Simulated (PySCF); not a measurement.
Order these species by their calculated properties.

Species are written as SMILES; each is one conformer at its optimised geometry, gas phase, non-relativistic unless stated. Electronic properties by PySCF.

Dipoles, sizes and rotational constants follow the conformer. The torsions of the flexible species, by atom-mapped SMILES:
- `[CH3:1][N:2]([NH2:3])[CH2:4][C:5]([CH3:6])([CH3:7])[CH3:8]`: C1–N2–C4–C5 159°, N2–C4–C5–C6 75°, H–N3–N2–C1 -69°, H–N3–N2–C1 50°
- `[CH:1]#[C:2][c:3]1[n:4][n:5]([CH2:6][CH3:7])[n:8][c:9]1[F:10]`: N4–N5–C6–C7 89°
- `[CH3:1][O:2][CH2:3][C@@:4]([CH3:5])([F:6])[S:7](=[O:8])(=[O:9])[Cl:10]`: C1–O2–C3–C4 -77°, O2–C3–C4–C5 -48°, C3–C4–S7–O8 -61°
- `[CH3:1][CH2:2][NH:3][N:4]([CH3:5])[CH:6]([CH3:7])[CH3:8]`: C1–C2–N3–N4 -66°, C2–N3–N4–C5 -86°, N3–N4–C6–C7 -56°
- `[CH3:1][O:2][Si:3]([CH3:4])([O:5][CH3:6])[O:7][CH3:8]`: C1–O2–Si3–C4 66°, O2–Si3–O5–C6 -58°, O2–Si3–O7–C8 -172°
- `[CH3:1][S:2][SiH2:3][Si@H:4]([C:5]#[N:6])[SiH2:7][SiH3:8]`: C1–S2–Si3–Si4 -179°, S2–Si3–Si4–C5 158°, Si3–Si4–Si7–Si8 51°
- `[CH2:1]=[N:2][CH2:3][Si@:4]1([NH2:5])[CH2:6][CH2:7][N:8]1[CH3:9]`: C1–N2–C3–Si4 -107°, N2–C3–Si4–N5 -26°, H–N5–Si4–C3 -6°, H–N5–Si4–C3 -166°
- `[CH3:1][CH2:2][N:3]([CH2:4][CH3:5])[N:6]([CH3:7])[CH3:8]`: C1–C2–N3–C4 166°, C2–N3–C4–C5 -80°, C2–N3–N6–C7 -84°
- `[CH3:1][CH2:2][N:3]([CH3:4])[CH2:5][CH:6]([SiH3:7])[SiH3:8]`: C1–C2–N3–C4 69°, C2–N3–C5–C6 148°, N3–C5–C6–Si7 -159°
- `[CH3:1][CH:2]([CH3:3])[CH2:4]/[P:5]=[P:6]\[N:7]([CH3:8])[CH3:9]`: C1–C2–C4–P5 65°, C2–C4–P5–P6 -144°, P5–P6–N7–C8 149°

The conformers of `C[P@]1(=O)CC[Si@@H](F)CC1` and `C#C[SiH2]NC(CN)CN` aren't listed.

**Question.** Rank by HOMO energy, lowest first (PBE0/pcSseg-1 at GFN2-xTB geometries).
A. `CN(N)CC(C)(C)C`
B. `O([Si](OC)(OC)C)C`
C. `C[P@]1(=O)CC[Si@@H](F)CC1`
D. `[SiH3][SiH2][Si@@H](C#N)[SiH2]SC`
E. `CCNN(C)C(C)C`
F. `Fc1nn(nc1C#C)CC`
G. `O(C[C@](F)(C)S(=O)(Cl)=O)C`

**Answer.** G (-8.25 eV), B (-7.88 eV), C (-7.57 eV), F (-7.22 eV), D (-7.07 eV), E (-6.43 eV), A (-6.25 eV).

**Question.** Rank by smallest rotational constant, highest first (GFN2-xTB).
A. `CCN(C)CC([SiH3])[SiH3]`
B. `CCN(CC)N(C)C`
C. `COC[C@@](C)(F)S(=O)(=O)Cl`
D. `CS[SiH2][Si@H](C#N)[SiH2][SiH3]`
E. `C=NC[Si@]1(N)CCN1C`
F. `CCNN(C)C(C)C`

**Answer.** B (1.241 GHz), F (1.138 GHz), E (0.838 GHz), A (0.681 GHz), C (0.615 GHz), D (0.399 GHz).

**Question.** By how much do the two ends of that ranking differ?

**Answer.** By 0.842 GHz, between `CCN(CC)N(C)C` and `CS[SiH2][Si@H](C#N)[SiH2][SiH3]`.

**Question.** Rank by HOMO–LUMO gap, lowest first (PBE0/pcSseg-1 at GFN2-xTB geometries).
A. `C(n1nc(c(F)n1)C#C)C`
B. `[SiH2](C#C)NC(CN)CN`
C. `CCN(C)CC([SiH3])[SiH3]`
D. `COC[C@@](C)(F)S(=O)(=O)Cl`
E. `CCNN(C)C(C)C`
F. `O(C)[Si](C)(OC)OC`
G. `CC(C)C/P=P\N(C)C`
H. `C=NC[Si@]1(N)CCN1C`

**Answer.** G (3.86 eV), H (5.82 eV), A (6.33 eV), B (6.54 eV), D (6.66 eV), C (7.32 eV), E (7.91 eV), F (9.10 eV).

**Question.** Rank by dipole moment, highest first (PBE0/pcSseg-1 at GFN2-xTB geometries).
A. `CCN(C)CC([SiH3])[SiH3]`
B. `CN(N)CC(C)(C)C`
C. `C=NC[Si@]1(N)CCN1C`
D. `CCNN(C)C(C)C`
E. `CC(C)C/P=P\N(C)C`

**Answer.** E (3.08 D), A (2.40 D), B (2.02 D), D (1.37 D), C (0.56 D).

**Question.** By how much do the two ends of that ranking differ?

**Answer.** By 2.52 D, between `CC(C)C/P=P\N(C)C` and `C=NC[Si@]1(N)CCN1C`.

Run times: 12 timed runs behind this (PBE0/pcSseg-1 NMR shielding; inputs of 16 to 25 atoms) took 34 s to 2.8 min of wall time each (median 82 s), on one thread of various Arm Neoverse and Intel Xeon processors (where recorded). Some hosts were shared, so the times are rough.
